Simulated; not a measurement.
This geometry of CH4O + H5NSi (13 atoms, charge 0, multiplicity 1) is a first-order saddle point.

Computed with RKS PBE/def2-SVP.

```xyz
13
Properties=species:S:1:pos:R:3
Si -0.942 -0.450 0.386
H -0.857 -0.935 -1.321
H -2.448 -0.492 0.311
H -0.695 0.347 1.665
N 0.097 -1.796 0.737
H -0.395 0.119 -1.385
O -0.283 1.008 -0.677
C 1.008 1.583 -0.440
H 0.355 -1.993 1.707
H 0.141 -2.621 0.136
H 1.234 2.303 -1.250
H 1.800 0.804 -0.396
H 0.985 2.123 0.527
```

Q: Which two structures does it join? (They come from a converged band through this point; their orientation in space is the band's.)

A: Bonds broken: Si1–H2, H6–O7. Bonds formed: Si1–O7, H2–H6. CH4O + H5NSi becomes CH7NOSi + H2.

Initial state:

```xyz
13
Properties=species:S:1:pos:R:3
Si -0.546 -1.059 0.483
H 0.071 -1.127 -0.891
H -1.960 -0.546 0.335
H 0.220 -0.138 1.388
N -0.372 -2.667 1.166
H -0.392 1.088 -1.706
O -0.388 1.617 -0.888
C 0.916 2.143 -0.724
H -0.610 -2.778 2.157
H -0.774 -3.450 0.640
H 1.219 2.822 -1.557
H 1.699 1.354 -0.615
H 0.916 2.741 0.211
```

Final state:

```xyz
13
Properties=species:S:1:pos:R:3
Si -0.913 -0.476 0.837
H -0.820 1.015 -3.400
H -2.217 -0.866 0.219
H -1.054 0.323 2.106
N -0.037 -1.901 1.292
H -0.759 0.844 -2.650
O -0.216 0.496 -0.361
C 1.034 1.134 -0.194
H 0.694 -1.867 2.005
H 0.127 -2.661 0.628
H 1.307 1.636 -1.145
H 1.847 0.412 0.057
H 1.007 1.910 0.607
```

Q: How far does it lie above each of them?

A: 1.04 eV above the first and 1.74 eV above the second. This is the barrier of this one path; another mechanism may lie lower. The orbitals stay closed-shell, which can raise the energy where a bond breaks towards radicals; this wasn't checked here.

The run took 11 min on 2 threads of Arm Neoverse V1, on a shared host, peak memory 0.14 GiB.
